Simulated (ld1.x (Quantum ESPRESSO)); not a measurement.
# Pseudopotential generation for Sr: TM, PBE, non-relativistic.

Sr, norm-conserving Troullier–Martins (Kleinman–Bylander form), made with ld1.x (Quantum ESPRESSO) 7.5 (PBE, non-relativistic). Core [Kr], reference 4d0 5s2 5p0. Waves: 5p (bound, empty): rc 4.00 bohr; 4d (bound, empty): rc 3.20 bohr; 5s (bound): rc 3.80 bohr. Local part: the s channel. Core correction: a·sin(br)/r model core, default radius (core density twice the valence density).

Results:

```
Cutoffs needed           : 6 Ry and 8 Ry (the cutoffs (Ry, on a coarse ladder) from which the occupation-weighted sum of valence levels, in a spherical-Bessel basis at the reference potential, stays within 10 and 1 mRy of its value at 400 Ry) The cutoffs count occupied waves only; the empty 4d level needs 12 Ry at the loose tolerance.
Ghost test               : no extra level below or beside the all-electron valence levels (p, d, s, f tested) (spherical-Bessel basis up to 400 Ry, 20 bohr box)
Largest excitation error : -17 meV (all-electron minus pseudo) for 4d1 5s1 5p0, out of 7 test configurations
```

Generation and tests took about 0.75 s on one core of a shared server CPU.
